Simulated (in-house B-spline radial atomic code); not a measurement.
Inner levels of lawrencium as electrons are removed. A shift is the extra binding of the orbital against the neutral atom ([Rn] 5f14 7s2 7p1). Computed with an all-electron radial atomic-structure program (B-spline basis): non-relativistic Hartree-Fock, average of the configuration, point nuclei.

This level leaves out relativity, spin-orbit splitting included, which matters for heavy ions.

| ion | configuration | shift of 3s (eV) | shift of 2p (eV) | shift of 2s (eV) | radius of 3s (bohr) | radius of 2p (bohr) | radius of 2s (bohr) | Σ<r²> (bohr²) | change of density at nucleus (bohr⁻³) |
| --- | --- | --- | --- | --- | --- | --- | --- | --- | --- |
| Lr75+ | [Ar] 3d10 | 4759.34 | 5127.18 | 5099.31 | 0.14655 | 0.051341 | 0.060927 | 0.37347 | -5059.99 |
| Lr76+ | [Ar] 3d9 | 4928.48 | 5363.92 | 5331.8 | 0.14603 | 0.051302 | 0.060885 | 0.35409 | -4790.82 |
| Lr77+ | [Ar] 3d8 | 5098.7 | 5602.62 | 5566.13 | 0.14552 | 0.051263 | 0.060843 | 0.33508 | -4518.27 |
| Lr78+ | [Ar] 3d7 | 5269.99 | 5843.28 | 5802.3 | 0.14501 | 0.051223 | 0.0608 | 0.31645 | -4242.31 |
| Lr79+ | [Ar] 3d6 | 5442.34 | 6085.89 | 6040.3 | 0.14451 | 0.051183 | 0.060756 | 0.29819 | -3962.98 |
| Lr80+ | [Ar] 3d5 | 5615.75 | 6330.45 | 6280.12 | 0.14401 | 0.051142 | 0.060711 | 0.28027 | -3680.26 |
| Lr81+ | [Ar] 3d4 | 5790.23 | 6576.95 | 6521.77 | 0.14351 | 0.0511 | 0.060666 | 0.26271 | -3394.13 |
| Lr82+ | [Ar] 3d3 | 5965.77 | 6825.39 | 6765.23 | 0.14301 | 0.051058 | 0.060621 | 0.24548 | -3104.61 |
| Lr83+ | [Ar] 3d2 | 6142.37 | 7075.77 | 7010.49 | 0.14252 | 0.051015 | 0.060574 | 0.22858 | -2811.68 |
| Lr84+ | [Ar] 3d1 | 6320.03 | 7328.08 | 7257.56 | 0.14203 | 0.050971 | 0.060527 | 0.212 | -2515.36 |
| Lr85+ | [Ne] 3s2 3p6 | 6498.74 | 7582.31 | 7506.42 | 0.14154 | 0.050927 | 0.060479 | 0.19574 | -2215.62 |

Timing: 12 timed runs behind this took 0.03 to 0.22 s of wall time each (median 0.04 s), on one thread (processor not recorded).
